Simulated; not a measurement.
All-electron atom: Au III in [Kr] 4d10 4f14 5s1 5p6 5d9 5f1 (not the ground configuration).

All-electron calculation, Dirac Kohn-Sham, PBEsol, spin-unpolarised, spherical densities, finite nucleus; open shells fill j = l - 1/2 first; Fermi nuclear charge, rms radius 5.4371 fm. Program: a radial shooting solver on a logarithmic mesh with Libxc functionals.

Energy parts (hartree):
total: -19032.6353
kinetic: 21846.5890
electron-nucleus: -47835.8271
Hartree: 7315.3830
exchange-correlation: -358.7802

Orbitals (lengths in bohr, moments of r in powers of bohr; <r^-3> diverges for s and p1/2; r(90%) holds 90 % of the orbital's charge):
orbital  occ.  eigenvalue (hartree)   <r^-3>       <r^4>  r(90%)
1s1/2       2             -2962.648        -   4.256e-07  0.0308
2s1/2       2             -523.4281        -  0.00006197   0.110
2p1/2       2             -502.2003        -  0.00003679  0.0967
2p3/2       4             -434.7819    20500  0.00005700   0.108
3s1/2       2             -124.5102        -    0.002255   0.270
3p1/2       2             -114.9205        -    0.001965   0.262
3p3/2       4             -100.0452     4766    0.002713   0.283
3d3/2       4             -84.04472    832.4    0.001799   0.256
3d5/2       6             -80.84618    690.5    0.001983   0.263
4s1/2       2             -28.01930        -     0.05069   0.584
4p1/2       2             -23.92270        -     0.05407   0.595
4p3/2       4             -20.35124     1147     0.07402   0.643
4d3/2       4             -13.62889    179.7     0.08845   0.675
4d5/2       6             -12.96325    145.7     0.09728   0.691
4f5/2       6              -4.33574    30.40      0.1764   0.792
4f7/2       8              -4.19502    28.88      0.1868   0.803
5s1/2       1              -5.18938        -       1.304    1.31
5p1/2       2              -3.84244        -       1.822    1.43
5p3/2       4              -3.21191    199.5       2.614    1.57
5d3/2       4              -1.37163    19.75       8.320    2.09
5d5/2       5              -1.30036    15.63       9.457    2.16
5f5/2       1              -0.23276  0.07836        1598    7.90
5f7/2       0              -0.23247  0.07585        1610    7.92

The highest occupied level is 5f5/2 at -6.334 eV. The electron density at the nucleus is 2.139e+06 e/bohr^3. The density falls to 0.001 e/bohr^3 at r = 4.06 bohr.

The run behind this needed 0.24 s of wall time on one thread (processor not recorded).
